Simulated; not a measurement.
Program: an electronic-structure code. Geometries: PBE0-D4/def2-TZVP. ΔE: electronic, gas phase. CCSD(T)/CBS adds triple-zeta CCSD(T) − MP2 to the extrapolated MP2 energy (def2 sets, frozen cores). DFT in def2-TZVPP. def2 core potentials past Kr. For Sn outer-core shells are correlated without core-valence functions, which leaves a few kJ/mol of doubt a bond. Each species was taken in one conformer, which may not be the lowest. Close contacts that the SMILES don't draw, and that count in the energies: H···B 1.31 Å in `B[Si](B)(C)[SiH3]`.

`B[Si](B)(C)[SiH3]` + `[CH3][SnH2][CH3]` → `B[SiH](C)[SiH3]` + `B[CH2][SnH2][CH3]`  (redistribution)

`B[Si](B)(C)[SiH3]`:

Cartesian coordinates in Å:
```
B 1.181 1.195 0.188
Si 0.558 -0.718 -0.201
B -0.381 -1.403 1.315
C 0.047 -1.016 -1.980
Si -0.830 0.819 0.902
H 2.003 1.204 1.062
H 1.405 1.786 -0.831
H 0.050 -1.080 2.390
H -1.244 -2.232 1.265
H -0.543 -0.179 -2.362
H -0.527 -1.940 -2.077
H 0.941 -1.094 -2.606
H -1.130 1.253 2.284
H 0.309 2.035 0.692
H -1.839 1.369 -0.039
```

`[CH3][SnH2][CH3]`:

Cartesian coordinates in Å:
```
C 0.042 -1.792 -0.144
Sn -0.603 0.214 -0.530
C 0.538 1.587 0.654
H -0.534 -2.498 -0.742
H -0.095 -2.031 0.911
H 1.098 -1.899 -0.395
H -2.267 0.367 -0.147
H -0.395 0.576 -2.193
H 0.405 1.365 1.713
H 1.597 1.502 0.406
H 0.214 2.611 0.466
```

`B[SiH](C)[SiH3]`:

Z-matrix (Å, degrees):
```
Si
C 1 1.882
Si 1 2.360 2 109.4
B 1 1.986 2 116.9 3 -112.8
H 1 1.493 2 110.5 3 115.7
H 2 1.092 1 110.5 3 61.8
H 2 1.092 1 111.2 3 -58.5
H 2 1.092 1 110.7 3 -178.6
H 3 1.489 1 110.9 2 -63.3
H 3 1.490 1 109.6 2 55.8
H 3 1.487 1 111.4 2 175.9
H 4 1.196 1 120.8 2 -161.1
H 4 1.197 1 121.4 2 25.7
```

`B[CH2][SnH2][CH3]`:

```xyz
13

B     2.124    0.091    0.205
C     1.049   -0.796    0.788
Sn   -0.576    0.653    0.395
C    -1.840   -0.218   -1.090
H     2.342    0.085   -0.977
H     2.707    0.881    0.893
H     0.718   -1.672    0.229
H     1.009   -0.953    1.865
H     0.021    2.163   -0.143
H    -1.387    0.876    1.883
H    -2.240   -1.165   -0.727
H    -2.666    0.453   -1.324
H    -1.260   -0.399   -1.996
```

| level | ΔE (kJ/mol) |
| --- | --- |
| PBE-D4 | 32.0 |
| ωB97M-V | -12.6 |
| B2PLYP | -28.3 |
| HF/def2-TZVPP | -142.0 |
| MP2/def2-TZVPP | -6.1 |
| CCSD(T)/def2-TZVPP | -21.8 |
| SCS-MP2/def2-QZVPP | -33.7 |
| HF/CBS(def2) | -142.5 |

**Question.** What does CCSD(T)/CBS give? (An estimate is asked.)

**Answer.** The calculation gave: -19.7 kJ/mol. The listed levels differ from it by 51.7, 7.1, -8.6, -122.3, 13.6, -2.1, -14.0, -122.8 kJ/mol.

Largest T1 diagnostic among the species: 0.013.

From PBE to PBE0 (25 % exact exchange), in def2-TZVPP and without D4, ΔE moves by −18.9 kJ/mol. The D4 term adds +5.9 kJ/mol with B3LYP and +2.9 kJ/mol with PBE0; it sums over pairs of atoms, weighted by their polarisabilities, and B3LYP, whose exchange is more repulsive, gets the larger term.

B3LYP here is the variant with VWN-RPA as its local correlation; programs differ in this.

CCSD(T)/CBS has its own doubt, a few kJ/mol and more with outer-core shells, so smaller differences from it don't rank the levels.

Wall-clock times of runs on species here (11 to 15 atoms): PBE-D4/def2-TZVPP single point (4 runs), 1.1 to 4 s each; PBE0-D4/def2-TZVPP single point (4 runs), 1.1 to 4.8 s each; wB97M-V/def2-TZVPP single point (4 runs), 3.7 to 18 s each; MP2/def2-QZVPP single point (4 runs), 7.5 to 43 s each; PBE0-D4/def2-TZVP vibrational analysis (3 runs), 62 s to 3.2 min each; CCSD(T)/def2-TZVPP single point (4 runs), 24 s to 16 min each. They ran on 4 threads of Arm Neoverse V1 or Intel Xeon 6975P-C (where recorded). Some hosts were shared with other jobs. The program was a development build.
